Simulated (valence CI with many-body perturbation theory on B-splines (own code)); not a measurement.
**Ac⁸⁴⁺ in brief**

Level of theory: valence CI with perturbative core correlation (CI+MBPT): three valence electrons over a frozen Dirac-Fock core [He], radial functions for each j: 11 s, 11 p, 10 d, 8 f, 5 g, 2 h, with the one-electron correlation potential Σ1, the two-electron term Σ2, the three-electron term Σ3, Breit, model QED; selected CI, second order for the rest, scaled by the run's own slope (own B-spline code, finite nucleus).

No measured spectrum was set against this ion. As an estimate, large intervals hold to a few tenths of a per cent, small ones and those within an open d or f shell to about a per cent.

Levels are named by their leading jj configuration (3d3/2^4 stands for four electrons in 3d with j = 3/2), which in mixed levels can hold well under half, so a name can repeat and another be missing.

Rates and lifetimes use the calculated energies. Strong lines usually hold to 10 to 20 %, long lifetimes can be off by a factor of two.

(1) What is the ground level?

(2) What is the ionisation energy?

(3) Where does the other parity begin?

(4) How well does LS coupling describe the low levels?

(5) Name the longest-lived excited levels whose lifetime is computed, and their main decay.

(6) Among levels below 25864 eV, which E1 lines absorb most strongly from the ground level?

Answers

(1) (2s^2 2p1/2) J=1/2, composition 100 % 2s²2p ²P°, g = 0.588.

(2) 29152 eV; NIST lists 29160 ± 200 eV (theoretical).

(3) At (2s 2p1/2^2) J=1/2, 381 eV.

(4) Among the lowest 20 levels the leading LS term, summed over configurations, holds 76 % on average. For single configurations the figures are 75 % in LS and 100 % in jj coupling. Terms mix most in the J = 1/2 level at 381 eV, where the leading one holds 47 %.

(5) (2s 2p1/2 2p3/2) J=5/2 at 3791 eV lives 60.1 ps, mostly by E1 to (2s^2 2p3/2) J=3/2; (2s 2p1/2^2) J=1/2 at 381 eV lives 23.0 ps, mostly by E1 to (2s^2 2p1/2) J=1/2.

(6) to (2s^2 3d3/2) J=3/2 at 0.06959 nm, f = 0.508; to (2s 2p1/2 2p3/2) J=3/2 at 0.3187 nm, f = 0.245; to (2s 2p1/2 3p1/2) J=3/2 at 0.07299 nm, f = 0.189.

Timing: the calculation behind this took 33 s (wall time) on one thread of AMD EPYC 9R45 (Zen 5). The host was shared, so the time is rough.
